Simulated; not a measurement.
A set of 12 reactions (redistribution), with CCSD(T)/CBS values in kJ/mol:

| reaction | ΔE |
| --- | --- |
| `[GeH3][SbH2]` + `O[SiH2]CCl` → `[Cl][SbH2]` + `O[SiH2][CH2][GeH3]` | -73.4 |
| `C[SiH2][CH2][GeH3]` + `O[SiH](O)S[SiH3]` → `C[SiH2][SiH](O)O` + `[SiH3]S[CH2][GeH3]` | 154.7 |
| `C=N[SiH](O)F` + `[GeH3][O]C[TeH]` → `O[SiH](F)[O][GeH3]` + `C=NC[TeH]` | -132.4 |
| `S[CH]1[NH][GeH2]1` + `F[Si](F)(F)[Si](F)(F)F` → `[F][Ge@H]1[NH][C@@H]1S` + `F[SiH](F)[Si](F)(F)F` | 115.7 |
| `S[SiH2]Cl` + `CB[SiH](O)S` → `CB[SiH2]Cl` + `O[SiH](S)S` | -13.0 |
| `F[SiH]1CS1` + `[CH3][Al]([F])[I]` → `I[SiH]1CS1` + `[CH3][Al]([F])[F]` | 9.6 |
| `C[Si](C)(N)F` + `[F][SnH2][SH]` → `C[Si](C)(N)S` + `[F][SnH2][F]` | 99.5 |
| `OC([SiH3])[SiH2]Cl` + `BOC(C)C` → `CC(C)O[SiH2]Cl` + `BC(O)[SiH3]` | 26.7 |
| `C[SiH](Cl)[NH][AlH2]` + `BS[SiH2]C` → `C[SiH2]S[SiH](C)Cl` + `B[NH][AlH2]` | -36.7 |
| `N[SiH](F)F` + `CB[SiH2]BC` → `CB[SiH](F)F` + `CB[SiH2]N` | 53.7 |
| `C[O][Mg][Cl]` + `C[S][Ge][NH2]` → `C[S][Mg][Cl]` + `C[O][Ge][NH2]` | 17.7 |
| `NB(O)O[SiH3]` + `[F][Sc]([Cl])[Cl]` → `NB(O)Cl` + `[F][Sc]([Cl])[O][SiH3]` | 34.5 |

Calculated with an electronic-structure code (gas phase, PBE0-D4/def2-TZVP geometries, no zero-point term in ΔE). CBS: MP2 limit from def2 TZ/QZ plus the TZ coupled-cluster correction, frozen cores. This one scheme is used for every species. DFT in def2-TZVPP. B3LYP here is the variant with VWN-RPA as its local correlation; programs differ in this. Elements past krypton have def2 core potentials. For Ge, I, Mg, Sb, Sc, Sn, Te outer-core shells are correlated without core-valence functions, which leaves a few kJ/mol of doubt a bond. Scalar relativity is left out up to krypton. Each species was taken in one conformer, which may not be the lowest. Close contacts that the SMILES don't draw, and that count in the energies: S···B 2.13 Å in `CB[SiH](O)S`.

(1) Give the mean, mean absolute and largest difference (level minus CCSD(T)/CBS, kJ/mol) for: PBE-D4, PBE0-D4, B3LYP-D4, ωB97X-V, ωB97M-V, B2PLYP, PBE, PBE0, CCSD/def2-TZVPP, CCSD(T)/def2-TZVPP, HF/def2-QZVPP, SCS-MP2/def2-QZVPP, MP2/CBS(def2), CCSD/CBS(def2). (Estimate.)

The largest T1 diagnostic in the set is 0.015, for `[F][Sc]([Cl])[O][SiH3]` (customary mark 0.02).

CCSD(T)/CBS is a level of theory with its own doubt, and the functionals carry their triple-zeta basis error, so these figures describe this set and don't rank the functionals.

Results:

(1) The program gave:
| level | mean | mean absolute | largest |
| --- | --- | --- | --- |
| PBE-D4 | -0.8 | 7.5 | 21.6 |
| PBE0-D4 | 0.4 | 4.4 | 11.4 |
| B3LYP-D4 | -1.1 | 3.2 | -8.6 |
| ωB97X-V | -1.7 | 4.6 | -11.6 |
| ωB97M-V | 0.6 | 3.6 | -6.4 |
| B2PLYP | -0.1 | 3.1 | -7.3 |
| PBE | -0.5 | 7.2 | 18.9 |
| PBE0 | 0.7 | 4.2 | 9.2 |
| CCSD/def2-TZVPP | 0.5 | 3.3 | -7.0 |
| CCSD(T)/def2-TZVPP | 0.8 | 2.3 | -5.9 |
| HF/def2-QZVPP | -1.5 | 12.9 | -51.1 |
| SCS-MP2/def2-QZVPP | -1.2 | 1.9 | -4.3 |
| MP2/CBS(def2) | 0.1 | 4.0 | 9.5 |
| CCSD/CBS(def2) | -0.3 | 2.0 | -9.1 |

Wall-clock times of runs on species here (4 to 15 atoms): PBE-D4/def2-TZVPP single point (48 runs), 0.85 to 11 s each on 2 to 4 threads, plus one NVIDIA H100 GPU for 4 of the runs; B3LYP-D4/def2-TZVPP single point (48 runs), 1.3 to 13 s each on 2 to 4 threads, plus one NVIDIA H100 GPU for 4 of the runs; wB97X-V/def2-TZVPP single point (48 runs), 1.7 to 20 s each on 2 to 4 threads, plus one NVIDIA H100 GPU for 4 of the runs; CCSD(T)/def2-QZVPP single point (4 runs), 3.9 to 24 s each on 2 threads, plus one NVIDIA H100 GPU for 3 of the runs; PBE0-D4/def2-TZVP relaxation (48 runs), 6.5 s to 6.6 min each on 2 to 4 threads, plus one NVIDIA H100 GPU for 7 of the runs; PBE0-D4/def2-TZVP vibrational analysis (34 runs), 9.5 s to 5.1 min each on 2 to 4 threads, plus one NVIDIA H100 GPU for 2 of the runs. They ran on various AMD EPYC, Arm Neoverse and Intel Xeon processors (where recorded). Some hosts and some GPUs were shared, and the program was a development build.
